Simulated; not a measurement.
Results of a calculation; reference values are marked as such.
Question: Valence configurations of Rg I (all share [Rn]). Level of theory: non-relativistic Kohn-Sham, SCAN, spin-unpolarised, spherical densities, point nucleus; meta-GGA in the generalised Kohn-Sham scheme; relativity is left out, which matters for an element this heavy (a radial shooting solver on a logarithmic mesh with Libxc functionals). Order these by energy: 5f14 6d9 7s1 7p1; 5f14 6d9.5 7s1 7p0.5; 5f13 6d10 7s1 7p1; 5f14 6d10 7s1; 5f13 6d10 7s1.5 7p0.5; 5f14 6d9 7p2; 5f14 6d8 7s1 7p2; 5f14 6d10 7s0.5 7p0.5.

Answer: From the lowest, in eV above it: 5f14 6d10 7s1 0.000; 5f14 6d10 7s0.5 7p0.5 1.517; 5f14 6d9.5 7s1 7p0.5 4.474; 5f14 6d9 7s1 7p1 9.632; 5f14 6d9 7p2 13.366; 5f14 6d8 7s1 7p2 21.877; 5f13 6d10 7s1.5 7p0.5 86.682; 5f13 6d10 7s1 7p1 88.578. A standard periodic table (an extrapolation for this element) lists [Rn] 5f14 6d10 7s1 as the ground configuration; this level of theory agrees among the configurations tried. The energies are those of spherical spin-averaged densities, not of single terms. No valid solution was reached for [Rn] 5f13 6d10 7s2; [Rn] 5f14 6d9 7s2. Relativity is left out, which favours d and f over s occupation in heavy atoms.

Cost: 10 timed runs behind this (2 unconverged or failed) lasted 0.15 to 0.81 s of wall time each (median 0.16 s), on one thread (processor not recorded).
